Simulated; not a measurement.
Ideal-gas functions of ClFGeH3N, SMILES `[NH2][GeH]([F])[Cl]` at 500 K and 1 bar, from a frequency run at PBE0-D4/def2-TZVP.

Molar mass 144.09 g/mol, point group C1 (symmetry number 1), electronic degeneracy 1, moments of inertia 95.023, 172.505, 230.128 u Å². Harmonic wavenumbers (cm⁻¹, unscaled): 136, 197, 216, 244, 442, 513, 679, 696, 729, 760, 912, 1574, 2223, 3568, 3667.

Use S(trans) = R[1.5 ln M + 2.5 ln T − 1.1517]; rotational temperatures θ = 24.2544 K / I; S(rot) = R[ln(√π/σ · √(T³/θAθBθC)) + 1.5]; for each mode x = 1.438777 ν̃/T, S = R[x/(eˣ − 1) − ln(1 − e⁻ˣ)] and H = RT x/(eˣ − 1); 1 cm⁻¹ = 0.0119627 kJ/mol; R = 8.31446 J/(mol·K).

By hand: the entropy, in J/(mol·K).

Translation 181.6. Rotation: θ = 0.2552, 0.1406, 0.1054 K, giving 117.9. Vibration, mode by mode: 16.17, 13.14, 12.40, 11.42, 6.85, 5.79, 3.95, 3.80, 3.53, 3.29, 2.33, 0.50, 0.10, 0.00, 0.00, in all 83.3. Electronic 0.0. Sum 382.8 J/(mol·K).

By hand: H − E and G − E in kJ/mol, counted from the electronic energy.

Zero-point energy ½ × 16556 × 0.0119627 = 99.0; thermal vibration 22.3; translation, rotation and pV give 4 RT = 16.6. H − E = 137.9 kJ/mol, and G − E = 137.9 − 500 × 382.8/1000 = -53.5 kJ/mol.

Vibration gives 22 % of the entropy, 16.2 J/(mol·K) of it from the mode under 150 cm⁻¹: soft modes count most, and the harmonic formula is weakest for them. The sum counts one conformer and one mirror image; others add a mixing term.

Wall-clock times of runs on this molecule (7 atoms): PBE0-D4/def2-TZVP relaxation, 1.7 min; PBE0-D4/def2-TZVP vibrational analysis, 4.4 min. They ran on 2 threads (processor not recorded). The program was a development build.
